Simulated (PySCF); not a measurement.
Finite-field polarisability of S- (sulfur, charge -1)

[Ne] 3s2 3p5, 2P determinant. All numbers are calculated (PySCF 2.14, scalar relativity by spin-free X2C-1e, in x2c-TZVPPall with one added diffuse shell each of s, p, d type (6s6p4d1f, 51 functions)). Frozen: [Ne]. Energy changes in a uniform field (μhartree):

```csv
axis,F (au),HF,MP2,CCSD,CCSD(T)
x,0.0025,-100.840,-107.108,-106.665,-108.491
x,0.005,-403.465,-428.570,-426.812,-434.123
y,0.0021,-95.722,-103.400,-102.962,-105.614
y,0.0042,-383.061,-413.782,-412.061,-422.674
```

By symmetry the remaining axis equals y.

Problem. Derive α along x at CCSD(T) from the two fields.

Solution. With ΔE = −αF²/2 − γF⁴/24, α = −(16 ΔE(F) − ΔE(2F))/(6F²) = 34.71 bohr³.

Problem. And the mean polarisability at each level?

Solution. The components xx, yy, zz at CCSD(T) are 34.71, 47.89, 47.89, the third axis being equal by symmetry to one of the two computed. Means: HF 39.69, MP2 42.68, CCSD 42.50, CCSD(T) 43.50 bohr³.

The polarisability of an anion needs two sets of diffuse s and p functions; this basis lacks them, so these values show the method and not the converged property.
